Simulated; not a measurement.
Reactions of C$_{2}$H$_{4}$AlF (`FC=[CH][AlH2]`).

Program: an electronic-structure code. Geometries: PBE0-D4/def2-TZVP. ΔE: electronic, gas phase. CCSD(T)/CBS is the MP2 limit (def2-TZVPP, def2-QZVPP) plus CCSD(T) − MP2 in def2-TZVPP, frozen cores. This one scheme is used for every species. Double bonds are as drawn, so ΔE can hold a change between cis and trans. Functionals use def2-TZVPP. def2 core potentials past Kr. For I, Se, Sn outer-core shells are correlated without core-valence functions, which leaves a few kJ/mol of doubt a bond. Scalar relativity is left out up to krypton. Each species was taken in one conformer, which may not be the lowest.

```
                                                                  reaction  MP2/CBS(def2) (kcal/mol)  ωB97X-V (kcal/mol)  HF/CBS(def2) (kcal/mol)  B2PLYP (kcal/mol)  CCSD(T)/CBS(def2) (kcal/mol)
           `F/C=[CH]/[AlH2]` + `O/C=C\Cl` → `[OH][AlH]/[CH]=C/F` + `C=CCl`                     -49.6               -45.0                    -47.8              -47.6                         -48.1
            `F/C=[CH]/[AlH2]` + `C=C(O)OC` → `C=[C](O)[AlH2]` + `CO/C=C/F`                      18.2                17.4                     19.3               17.1                          16.7
    `F/C=[CH]/[AlH2]` + `C[O][SnH2][OH]` → `[OH][SnH2][AlH2]` + `CO/C=C/F`                      22.0                17.7                     20.3               18.8                          19.6
   `F/C=[CH]/[AlH2]` + `ClC1C[SiH2]1` → `[AlH2][CH]1C[SiH2]1` + `F/C=C/Cl`                       0.4                 1.2                      3.9                1.2                           0.5
           `F/C=[CH]/[AlH2]` + `C/N=C/[SeH]` → `C/N=C\[Se][AlH2]` + `C=CF`                     -24.5               -21.6                    -20.7              -22.0                         -24.0
`F/C=[CH]/[AlH2]` + `[CH3][AlH][SiH3]` → `[CH3][AlH][SiH2][AlH2]` + `C=CF`                       2.7                 1.6                      3.8                2.2                           0.8
                            `F/C=[CH]/[AlH2]` + H–F → `[F][AlH2]` + `C=CF`                     -38.9               -39.7                    -43.7              -40.8                         -39.1
                   `F/C=[CH]/[AlH2]` + `CNBO` → `OB[NH][AlH2]` + `C/C=C\F`                     -26.3               -24.5                    -25.0              -25.0                         -25.8
`F/C=[CH]/[AlH2]` + `CC(C)([SiH3])S` → `C[C](C)([AlH2])S` + `F/C=C/[SiH3]`                       6.0                 5.6                      5.3                5.4                           5.7
                  `F/C=[CH]/[AlH2]` + `CCCI` → `[AlH2][CH2]CI` + `C/C=C\F`                       6.9                 6.4                      6.7                6.0                           6.5
```

Largest T1 diagnostic: 0.014, for `[OH][SnH2][AlH2]`.

Wall times of runs on species here (2 to 15 atoms): PBE0-D4/def2-TZVPP single point (27 runs), 0.15 to 5.5 s each on 2 to 4 threads, plus one NVIDIA H100 GPU for one of the runs; CCSD(T)/def2-QZVPP single point (3 runs), 0.75 to 41 s each on 2 to 4 threads; wB97X-V/def2-TZVPP single point (27 runs), 0.4 to 15 s each on 2 to 4 threads, plus one NVIDIA H100 GPU for one of the runs; PBE0-D4/def2-TZVP relaxation (27 runs), 0.76 to 59 s each on 2 to 4 threads, plus one NVIDIA H100 GPU for 2 of the runs; CCSD(T)/def2-TZVPP single point (27 runs), 0.25 s to 16 min each on 2 to 4 threads, plus one NVIDIA H100 GPU for 2 of the runs; PBE0-D4/def2-TZVP vibrational analysis (16 runs), 1.2 s to 3.6 min each on 2 to 4 threads. They ran on various AMD EPYC, Arm Neoverse and Intel Xeon processors (where recorded). Some hosts and some GPUs were shared, so the times are rough. The program was a development build.
